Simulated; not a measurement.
C5H14AlN, singlet, at a GFN2-xTB geometry (such geometries of metal compounds can be far from the true shape); the program with SC-NEVPT2/STO-3G, CASSCF(2,2).

The input:
Input:
```yaml
crystal:
  periodic: [false, false, false]
  atoms:
    - {symbol: Al, position_ang: [-0.23473374, -0.52548968, 0.45825199]}
    - {symbol: H, position_ang: [-1.05162458, -1.49671139, 1.33698946]}
    - {symbol: N, position_ang: [0.52550439, 0.84674881, 1.33848393]}
    - {symbol: C, position_ang: [0.25016120, 1.05956711, 2.74739132]}
    - {symbol: C, position_ang: [1.44114187, 1.83143756, 0.79445003]}
    - {symbol: H, position_ang: [1.16728429, 1.00917317, 3.34661248]}
    - {symbol: H, position_ang: [-0.21718560, 2.03646283, 2.92177234]}
    - {symbol: H, position_ang: [-0.43346328, 0.27736295, 3.08702378]}
    - {symbol: H, position_ang: [1.03253982, 2.84621833, 0.87711278]}
    - {symbol: H, position_ang: [2.40425839, 1.81097746, 1.31945579]}
    - {symbol: H, position_ang: [1.61479013, 1.60857739, -0.25931573]}
    - {symbol: C, position_ang: [-0.12733721, -0.89539327, -1.52543522]}
    - {symbol: C, position_ang: [-0.70488902, 0.21538693, -2.41770229]}
    - {symbol: C, position_ang: [-0.89585977, -2.20922415, -1.73610849]}
    - {symbol: H, position_ang: [0.90958083, -1.06367877, -1.86401016]}
    - {symbol: H, position_ang: [-0.60842036, -0.04059549, -3.47472083]}
    - {symbol: H, position_ang: [-1.76168915, 0.37040698, -2.20181881]}
    - {symbol: H, position_ang: [-0.18567696, 1.15850552, -2.24729521]}
    - {symbol: H, position_ang: [-0.45961691, -3.00694273, -1.13181813]}
    - {symbol: H, position_ang: [-0.87986306, -2.52011310, -2.78182949]}
    - {symbol: H, position_ang: [-1.93720782, -2.09616398, -1.43039372]}
basis:
  gaussian:
    orbitals: STO-3G
magnetization: {spin_polarized: false}
correlation: {method: sc_nevpt2, electrons: all, active_space: {window: {electrons: 2, orbitals: 2}}}
```

### Question
What does the program print? Leave out banner, timings and long lists.

### Answer

```
Functional definition: HF
719 factors; integrals over basis functions are off by at most 6.1e-5 eV
mean field evaluation 1: about -13276.5482 eV, gradient 2.3e1 eV
mean field evaluation 2: about -13276.9498 eV, gradient 2.3e1 eV
mean field evaluation 4: about -13278.9475 eV, gradient 2.0e0 eV
mean field evaluation 8: about -13278.9619 eV, gradient 1.3e-5 eV
mean field -13278.96192226 eV, -487.9928498394 hartree, gradient 1.4e-6 eV, S^2 0.000000; 0 other end points of the search recorded, 0 dependent functions left out
reference -13278.96192226 eV, -487.9928498394 hartree; 32, 32 occupied and 21, 21 virtual orbitals, 719 factors
state -13279.39174191 eV, -488.0086454203 hartree
state -13279.39174191 eV, -488.0086454203 hartree; corrected -13288.49607370 eV, -488.3432234422 hartree
state -13279.34674009 eV, -488.0069916338 hartree
state -13279.34674009 eV, -488.0069916338 hartree; corrected -13288.44859575 eV, -488.3414786598 hartree
state -13279.39174191 eV, -488.0086454203 hartree; corrected -13288.49607370 eV, -488.3432234422 hartree
2 active orbitals were swapped for others, from the solution at -13279.34671370 eV, -488.0069906640 hartree to that at -13279.39172593 eV, -488.0086448330 hartree; typed "places" are swapped only where nearly empty or full, and so, without "given_window_search", are "orbital_numbers", "shells" and a window whose orbitals a file names under [Active]
Total energy: -13288.49607370 eV, -488.3432234422 hartree
```
